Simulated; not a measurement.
Task: Coulomb parameter of the 5f shell of the nobelium ion No+ in the model configuration [Rn] 5f13 6d1 7s1, as a second difference U = [E(n + 0.5) + E(n - 0.5) - 2 E(n)] / (0.5)^2 with all orbitals relaxed. "Bare": the charge of the atom changes with n. "Screened": the 6d shell takes up the change at fixed total charge, which measures U(5f,5f) + U(6d,6d) - 2 U(5f,6d). All-electron calculation, scalar-relativistic Kohn-Sham, SCAN, spin-unpolarised, spherical densities, finite nucleus; meta-GGA in the generalised Kohn-Sham scheme; Fermi nuclear charge, rms radius 5.9 fm (estimated from 0.836 A^(1/3) + 0.57 fm). Program: a radial shooting solver on a logarithmic mesh with Libxc functionals. Estimate both.

Result: U(bare) = 13.664 eV, U(screened by 6d) = 3.527 eV, against the Slater integral F0(5f,5f) = 24.462 eV with frozen orbitals.

Run times: 5 timed runs behind this needed 0.17 to 0.18 s of wall time each (median 0.18 s), on one thread of Arm Neoverse V2. The hosts were shared, so the times are rough.
